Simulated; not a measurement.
Reactions of CH6BClGe, SMILES `C[BH][GeH2][Cl]`.

Isolated molecules relaxed with PBE0-D4/def2-TZVP; ΔE leaves out vibrations. CCSD(T)/CBS adds triple-zeta CCSD(T) − MP2 to the extrapolated MP2 energy (def2 sets, frozen cores). This one scheme is used for every species, atoms too. Functionals use def2-TZVPP. No spin–orbit coupling; open shells (•) take unrestricted orbitals. Spin–orbit coupling would lower the free atoms: a little for B, C, Cl; clearly for Ge. For Ge outer-core shells are correlated without core-valence functions, so the limit isn't a true one: a few kJ/mol of doubt a bond, and 10 to 20 or more in all where bonds break to atoms. Scalar relativity is left out up to krypton. Each species was taken in one conformer, which may not be the lowest.

| reaction | PBE-D4 (kJ/mol) | CCSD(T)/CBS(def2) (kJ/mol) |
| --- | --- | --- |
| `C[BH][GeH2][Cl]` → `B[CH](Cl)[GeH3]` | 144 | 142 |
| `C[BH][GeH2][Cl]` → B• + C• + Cl• + Ge• + 6 H• | 3303 | 3274 |
| `C[BH][GeH2][Cl]` + H–F → `C[BH][GeH2][F]` + HCl | 26 | 28 |
| `C[BH][GeH2][Cl]` + SiH₄ → `C[BH][GeH2][SiH3]` + HCl | 46 | 53 |
| `C[BH][GeH2][Cl]` → `[BH2][GeH2][Cl]` + `[CH2]` (triplet) | 508 | 494 |
| `C[BH][GeH2][Cl]` → `CBCl` + `[GeH2]` | 136 | 138 |
| `C[BH][GeH2][Cl]` + H₂ → `[BH2][GeH2][Cl]` + CH₄ | 1 | -9 |
| `C[BH][GeH2][Cl]` + `[SiH3]N[SiH3]` → `CBN([SiH3])[SiH3]` + `[Cl][GeH3]` | -114 | -117 |

Largest T1 diagnostic: 0.014, for B•.

Wall times of runs on species here (2 to 15 atoms): PBE-D4/def2-TZVPP single point (16 runs), 0.1 to 7 s each on 2 to 4 threads, plus one NVIDIA H100 GPU for one of the runs; CCSD(T)/def2-TZVPP single point (16 runs), 0.1 s to 4.5 min each on 2 to 4 threads, plus one NVIDIA H100 GPU for 2 of the runs. They ran on various AMD EPYC and Arm Neoverse processors (where recorded). Some hosts and some GPUs were shared, and the program was a development build.
